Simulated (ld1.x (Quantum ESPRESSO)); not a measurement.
PBE RRKJ dataset for neodymium (Nd), scalar-relativistic all-electron reference.

```json
{
  "Element": "Nd",
  "Generator": "ld1.x (Quantum ESPRESSO) 7.5",
  "Type": "norm-conserving RRKJ (Kleinman–Bylander form)",
  "Functional": "PBE",
  "Relativity": "scalar-relativistic",
  "Frozen core": "[Kr] 4d10 5s2",
  "Valence charge": "12",
  "Reference configuration": "4f3 5p6 5d1 6s2 6p0",
  "Partial waves": "6s (bound): rc 2.80 bohr; 5p (bound): rc 1.65 bohr; 4f (bound): rc 1.70 bohr; 5d (bound): rc 2.95 bohr",
  "Local potential": "the d channel",
  "Core correction": "none"
}
```

All-electron outer shells of the reference configuration (PBE, scalar-relativistic, ld1.x):

| shell | level (eV) | outermost node (bohr) | outermost maximum (bohr) |
| --- | --- | --- | --- |
| 4d | -123.13 | 0.29 | 0.62 |
| 5s | -43.70 | 0.72 | 1.31 |
| 5p | -24.67 | 0.77 | 1.48 |
| 4f | -6.90 | – | 0.65 |
| 6s | -3.87 | 1.74 | 3.60 |
| 5d | -2.92 | 0.87 | 2.08 |
| 6p | -1.34 | 2.07 | 4.74 |

Q: Does this generation succeed?

A: No. ld1.x (Quantum ESPRESSO) 7.5 stopped with "compute_chi: n is too large": the Bessel-function wave could not be built (negative determinant in compute_phi), and the routine for χ then failed on it.

Time and hardware: the calculation behind this lasted 0.14 s of wall time on one thread (processor not recorded).
